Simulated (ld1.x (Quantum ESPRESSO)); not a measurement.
## Scattering properties, TM potential for phosphorus (P)

ld1.x (Quantum ESPRESSO) 7.5 input, shortened:

```
&input
   title='P', zed=15., rel=1, dft='PBESOL', iswitch=3,
   config='[Ne] 3s1 3p4'
 /
 &inputp
   pseudotype=2, tm=.true., lloc=0,
   nlcc=.true., new_core_ps=.true., rcore=0.70
 /
2
3P  2  1   4.00   0.00  1.35  1.35  0.0
3S  1  0   1.00   0.00  1.25  1.25  0.0
 &test
   configts(1)='3s1 3p4'
 /
```

The phase is arctan(r·u′/u) with u = r·R(r), unwrapped; energies in Ry, scanned from -3 to 5 Ry. A pole is an energy at which the radial function vanishes at the test radius. The pseudo phase is shifted by a multiple of π to meet the all-electron one at the reference energy, and phase errors are pseudo minus all-electron; the curves can meet again beyond the range given. Levels narrower than the energy grid can be missing from the lists of poles.

| channel | radius (bohr) | reference energy (Ry) | poles, all-electron | poles, pseudo | unbroken range about the reference energy with phases within 0.05 rad | phase error 1 Ry above the reference energy (rad) |
| --- | --- | --- | --- | --- | --- | --- |
| s | 1.51 | -1.07 | none | 4.38 | below 3.6 | -0.011 |
| p | 1.51 | -0.44 | none | 4.94 | below 1.6 | -0.019 |

Phases in the p channel:

```csv
E (Ry),all-electron,pseudo
-3.00,1.113,1.103
-2.76,1.089,1.080
-2.52,1.062,1.054
-2.28,1.031,1.024
-2.04,0.996,0.989
-1.80,0.954,0.948
-1.56,0.905,0.900
-1.32,0.848,0.844
-1.08,0.778,0.776
-0.84,0.694,0.693
-0.60,0.592,0.591
-0.36,0.467,0.467
-0.12,0.317,0.316
0.12,0.142,0.137
0.36,-0.052,-0.064
0.60,-0.253,-0.274
0.84,-0.446,-0.476
1.08,-0.618,-0.657
1.32,-0.766,-0.811
1.56,-0.888,-0.937
1.80,-0.989,-1.041
2.04,-1.072,-1.126
2.28,-1.140,-1.197
2.52,-1.197,-1.256
2.76,-1.246,-1.306
3.00,-1.287,-1.349
3.24,-1.323,-1.387
3.48,-1.354,-1.421
3.72,-1.382,-1.451
3.96,-1.406,-1.478
4.20,-1.428,-1.503
4.44,-1.448,-1.526
4.68,-1.466,-1.548
4.92,-1.482,-1.569
```

The run behind this took 1.4 s (wall time) on one thread (processor not recorded).
